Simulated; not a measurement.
Am72+, configuration [Ar] 3d5. Method: non-relativistic Kohn-Sham, PBE, spin-polarised, spherical densities, point nucleus; open shells are filled with parallel spins first (spin-orbit coupling, left out, can overturn this in heavy ions); relativity is left out, which matters for an element this heavy; computed with a radial shooting solver on a logarithmic mesh with Libxc functionals.

Unscreened Slater integrals over Kohn-Sham orbitals (eV). They are taken over the spin-up orbitals.

\begin{tabular}{lr}
integral & value \\ \hline
F0(3d,3d) & 192.97 \\
F2(3d,3d) & 100.53 \\
F4(3d,3d) & 65.227 \\
F0(3d,3p) & 175.04 \\
F2(3d,3p) & 83.305 \\
G1(3d,3p) & 84.248 \\
G3(3d,3p) & 57.642 \\
F0(3d,3s) & 168.46 \\
G2(3d,3s) & 58.890 \\
F0(3d,2p) & 242.04 \\
F2(3d,2p) & 78.270 \\
G1(3d,2p) & 75.554 \\
G3(3d,2p) & 43.814 \\
F0(3p,3p) & 164.70 \\
F2(3p,3p) & 82.935 \\
F0(3p,3s) & 159.28 \\
G1(3p,3s) & 100.86 \\
F0(3p,2p) & 216.95 \\
F2(3p,2p) & 56.522 \\
G0(3p,2p) & 21.925 \\
G2(3p,2p) & 24.543 \\
F0(3s,3s) & 154.94 \\
F0(3s,2p) & 203.09 \\
G1(3s,2p) & 21.087 \\
F0(2p,2p) & 443.94 \\
F2(2p,2p) & 213.31 \\
\end{tabular}

Derived for the open shells (J is the average intra-shell exchange parameter used in DFT+U). 3d: Racah B = F2/49 - 5 F4/441 = 1.312 eV, C = 35 F4/441 = 5.177 eV, C/B = 3.95, F4/F2 = 0.649, J = (F2 + F4)/14 = 11.84 eV.

Time and hardware: the run behind this took 0.1 s of wall time on one thread (processor not recorded).
